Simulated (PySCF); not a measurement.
Molecule: dimethyl diselenide (SMILES C[Se][Se]C).

Geometry:
```json
{"atom": "C1", "x (Å)": "1.996", "y (Å)": "-0.239", "z (Å)": "0.054"}
{"atom": "Se2", "x (Å)": "0.941", "y (Å)": "1.394", "z (Å)": "-0.092"}
{"atom": "Se3", "x (Å)": "-1.009", "y (Å)": "0.536", "z (Å)": "-1.003"}
{"atom": "C4", "x (Å)": "-1.959", "y (Å)": "0.033", "z (Å)": "0.625"}
{"atom": "H5", "x (Å)": "2.971", "y (Å)": "0.053", "z (Å)": "0.472"}
{"atom": "H6", "x (Å)": "2.140", "y (Å)": "-0.688", "z (Å)": "-0.936"}
{"atom": "H7", "x (Å)": "1.512", "y (Å)": "-0.955", "z (Å)": "0.731"}
{"atom": "H8", "x (Å)": "-2.918", "y (Å)": "-0.400", "z (Å)": "0.303"}
{"atom": "H9", "x (Å)": "-2.142", "y (Å)": "0.918", "z (Å)": "1.248"}
{"atom": "H10", "x (Å)": "-1.391", "y (Å)": "-0.720", "z (Å)": "1.186"}
```

Geometry PBE0-D3(BJ)/def2-SVP throughout; GIAO in PySCF 2.14, gas phase, one conformer, non-relativistic; equivalent atoms averaged; basis pcSseg-2.

**Question.** How do the absolute shieldings σ depend on the functional? (ppm; last column core-seconds on shared hosts with different chips, so compare them loosely)

**Answer.** 
| functional | kind | C1/C4 | Se2/Se3 | H5/H6/H7/H8/H9/H10 | core-s |
| --- | --- | --- | --- | --- | --- |
| HF | Hartree–Fock | 173.1 | 1734.2 | 29.69 | 28 |
| LDA | LDA | 157.1 | 1300.3 | 28.61 | 44 |
| PBE | GGA | 156.4 | 1363.7 | 29.05 | 48 |
| BLYP | GGA | 150.7 | 1265.7 | 29.20 | 48 |
| BP86 | GGA | 155.7 | 1344.5 | 29.10 | 48 |
| OPBE | GGA | 162.5 | 1465.5 | 29.14 | 48 |
| KT2 | GGA | 160.2 | 1434.2 | 29.04 | 73 |
| KT3 | GGA | 158.8 | 1426.6 | 29.23 | 48 |
| B97-D | GGA | 154.6 | 1302.2 | 29.21 | 48 |
| B3LYP | global hybrid | 156.2 | 1371.0 | 29.27 | 38 |
| PBE0 | global hybrid | 162.6 | 1487.3 | 29.18 | 38 |
| mPW1PW91 | global hybrid | 161.8 | 1473.3 | 29.23 | 39 |
| WP04 | global hybrid | 148.1 | 1246.4 | 29.60 | 59 |
| B97-2 | global hybrid | 161.4 | 1449.4 | 29.28 | 70 |
| BHandHLYP | global hybrid | 163.4 | 1510.5 | 29.40 | 51 |
| CAM-B3LYP | range-separated hybrid | 161.8 | 1425.2 | 29.30 | 77 |
| wB97X-D | range-separated hybrid | 164.0 | 1482.4 | 29.38 | 75 |
| LC-wPBE | range-separated hybrid | 170.3 | 1553.5 | 29.42 | 110 |

**Question.** Which nucleus moves most, in ppm?

**Answer.** Se2/Se3 (selenium bonded to C, Se): from 1246.4 ppm with WP04 to 1734.2 ppm with HF. The smallest spread is 1.08 ppm, at H5/H6/H7/H8/H9/H10. Proton shifts span only some 12 ppm, so a few tenths of a ppm matter as much there as several ppm in carbon.

Relativistic effects, spin–orbit coupling among them, are left out; they matter for Se and for the light atoms bonded to it.

Hardware used for the timed runs behind this: one thread of various Arm Neoverse and Intel Xeon processors. The machines were shared with other jobs.
